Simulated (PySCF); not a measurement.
A series of substituents X on one scaffold: acetyl-X. Isolated molecules, 0 K electronic values unless said otherwise. One relaxed conformer stands for each flexible species; it need not be the lowest. Strings in code marks are SMILES.

Calculation: TPSSh-D3(BJ)/def2-TZVP // B3LYP-D3(BJ)/def2-TZVP in PySCF. Excitations are Tamm–Dancoff values on a coarser integration grid. The basis has no diffuse functions, so Rydberg states are missing or too high.

| species | S1 oscillator strength | S1 excitation (TDA) (eV) | HOMO (eV) |
|---|---|---|---|
| X = formyl | ? | 2.64 | -6.63 |
| X = silyl (`CC(=O)[SiH3]`) | 0.002 | 3.61 | ? |
| X = mercapto | 0.000 | 4.85 | -6.89 |
| X = methylthio | 0.000 | ? | -6.68 |
| X = vinyl (`C=CC(C)=O` (C–C–C–O torsion 0°)) | ? | 3.59 | -6.42 |
| X = boryl (`BC(C)=O`) | 0.001 | 4.41 | -6.79 |
| X = germyl (`C[C](=O)[GeH3]`) | ? | 3.76 | ? |
| X = selanyl (`CC(=O)[SeH]` (O–C–Se–H torsion 180°)) | 0.000 | ? | ? |
| X = isocyano | 0.004 | 4.56 | -7.94 |
| X = siloxy (`CC(=O)O[SiH3]` (O–C–O–Si torsion 0°)) | 0.001 | 5.83 | ? |
| X = methylamino (`CNC(C)=O` (C–N–C–O torsion 0°)) | 0.002 | 5.83 | -6.32 |
| X = thioformyl (`CC(=O)C=S` (O–C–C–S torsion 180°)) | 0.000 | 1.74 | -6.31 |

Task: Some entries are withheld; supply them.

Result: 
- X = formyl, S1 oscillator strength: 0.000
- X = silyl (`CC(=O)[SiH3]`), HOMO (eV): -6.13
- X = methylthio, S1 excitation (TDA) (eV): 4.92
- X = vinyl (`C=CC(C)=O` (C–C–C–O torsion 0°)), S1 oscillator strength: 0.000
- X = germyl (`C[C](=O)[GeH3]`), S1 oscillator strength: 0.003
- X = germyl (`C[C](=O)[GeH3]`), HOMO (eV): -6.11
- X = selanyl (`CC(=O)[SeH]` (O–C–Se–H torsion 180°)), S1 excitation (TDA) (eV): 4.76
- X = selanyl (`CC(=O)[SeH]` (O–C–Se–H torsion 180°)), HOMO (eV): -6.70
- X = siloxy (`CC(=O)O[SiH3]` (O–C–O–Si torsion 0°)), HOMO (eV): -7.33
